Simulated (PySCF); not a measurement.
A PySCF script (with the pyscf-properties extension) for the NMR shieldings of `C(CB(OB)C#C[SiH3])=C`, C₅H₁₀B₂OSi, on a GFN2-xTB geometry:

```python
import basis_set_exchange as bse
import numpy as np
from pyscf import gto, dft
from pyscf.prop import nmr

atoms = """
B    -1.207664    0.750238   -2.810421
O    -0.736308    0.234133   -1.719900
B    -0.292208   -0.287399   -0.610617
C     1.181334   -0.185338   -0.218951
C     2.340350   -0.129362    0.130703
Si    4.107626   -0.054775    0.664854
C    -1.309987   -1.024403    0.408188
C    -1.629061   -0.087300    1.529514
C    -2.789897    0.522019    1.691971
H    -1.606735    1.861346   -2.802758
H    -1.233238    0.099979   -3.795951
H     4.781298    1.004248   -0.091987
H     4.715443   -1.358973    0.386700
H     4.142830    0.235916    2.101140
H    -2.230004   -1.312004   -0.102762
H    -0.846023   -1.922857    0.819724
H    -0.814152    0.100314    2.217472
H    -3.616800    0.359146    1.019277
H    -2.966606    1.204321    2.505954
"""
names = dict.fromkeys(["B", "O", "C", "Si", "H"], "pcSseg-1")
basis = {el: gto.basis.parse(bse.get_basis(n, elements=[el], fmt="nwchem")) for el, n in names.items()}
mol = gto.M(atom=atoms, basis=basis, charge=0, verbose=0)
mf = dft.RKS(mol, xc="PBE0")
mf.grids.level = 2
mf.grids.alignment = dft.numint.BLKSIZE   # the property module wants whole blocks of grid points
mf.conv_tol = 1e-9
mf.kernel()

calc = nmr.RKS(mf)   # GIAO
C = mf.mo_coeff
Co = C[:, mf.mo_occ > 0]
resp = mf.gen_response(singlet=True, hermi=2)
def vind(x):   # induced exchange potential for any number of trial vectors
    d = np.einsum("pi,xij,qj->xpq", C, 2 * x.reshape(-1, C.shape[1], Co.shape[1]), Co, optimize=True)
    return np.einsum("xpq,pi,qj->xij", resp(d - d.transpose(0, 2, 1)), C, Co, optimize=True).ravel()
mo1, _ = nmr.rhf.solve_mo1(calc, with_cphf=vind)
sigma = calc.kernel(mo1)
for i, s in enumerate(sigma):   # ppm
    w = np.linalg.eigvalsh((s + s.T) / 2)
    print("%2d %-2s iso %8.1f  s11 %8.1f  s22 %8.1f  s33 %8.1f" % (i, mol.atom_pure_symbol(i), w.mean(), *w))
```

**Question.** What are the results?

**Answer.** 
```
 0 B  iso     60.2  s11     13.3  s22     56.3  s33    110.9
 1 O  iso     26.4  s11    -96.6  s22     55.0  s33    120.7
 2 B  iso     71.8  s11     35.4  s22     72.9  s33    106.9
 3 C  iso     64.1  s11    -45.1  s22    -31.2  s33    268.4
 4 C  iso     73.2  s11    -17.7  s22     10.5  s33    226.9
 5 Si iso    448.1  s11    439.6  s22    444.1  s33    460.6
 6 C  iso    147.2  s11    125.7  s22    156.7  s33    159.1
 7 C  iso     45.5  s11    -74.6  s22     49.9  s33    161.2
 8 C  iso     65.3  s11    -45.8  s22     85.8  s33    155.8
 9 H  iso     26.3  s11     25.9  s22     26.0  s33     27.1
10 H  iso     26.3  s11     25.8  s22     26.1  s33     27.1
11 H  iso     27.5  s11     23.9  s22     25.9  s33     32.5
12 H  iso     27.4  s11     24.1  s22     25.9  s33     32.3
13 H  iso     27.4  s11     23.9  s22     26.1  s33     32.2
14 H  iso     29.9  s11     27.2  s22     29.0  s33     33.4
15 H  iso     29.3  s11     26.7  s22     28.2  s33     33.0
16 H  iso     25.4  s11     23.2  s22     24.1  s33     28.9
17 H  iso     26.3  s11     22.9  s22     25.8  s33     30.3
18 H  iso     26.4  s11     23.4  s22     25.3  s33     30.5
```

These numbers come from an equivalent density-fitted implementation of the same equations, which agrees with the script to about 0.01 ppm for H and up to a few tenths of a ppm for heavy atoms, so last digits may differ.

Size and cost of the density-fitted run: 210 basis functions, 45 s wall time on 1 thread of an Arm Neoverse V1, shared host; peak memory 0.94 GiB.
